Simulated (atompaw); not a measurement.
## sulfur (S): PAW (atompaw) pseudisation with PBE, scalar-relativistic reference atom.

S (Z = 16), PAW, made with atompaw 4.2.0.5 (PBE, scalar-relativistic). Core [Ne], reference 3s2 3p4. Waves: 3s (bound): rc 1.60 bohr; 3s channel at -0.6 Ry: rc 1.60 bohr; 3p (bound): rc 1.10 bohr; 3p channel at 0.05 Ry: rc 1.10 bohr. Local part: troulliermartins scheme with l = 2 at 0.5 Ry, radius 1.20 bohr. Core correction: smooth core density matched at 1.05 bohr. Augmentation charge: besselshape compensation charge, radius 1.26 bohr; PAW radius 1.60 bohr; waves and projectors: custom rrkj vanderbiltortho.

(1) Estimate the cutoffs (Ry, on a coarse ladder) from which the occupation-weighted sum of valence levels, in a spherical-Bessel basis at the reference potential, stays within 10 and 1 mRy of its value at 400 Ry.

(2) What does a ghost test show?

(3) Is the overlap operator S = 1 + Σ q|β⟩⟨β| positive definite (Bessel basis up to 400 Ry)?

(4) Which valence shell sets the plane-wave cutoff?

Results:

(1) 45 Ry and 55 Ry.

(2) Ghost state, extra bound levels that the all-electron valence spectrum of the same l lacks: p at -113.3 eV. A true bound ghost makes a file unfit for plane-wave use.

(3) Yes: its lowest eigenvalue is 0.31 (s channel).

(4) 3p: its level needs 45 Ry to come within 1 mRy, against 10 Ry for 3s.

Run time: the atompaw run behind this took 2 s (wall time) on one thread (processor not recorded).
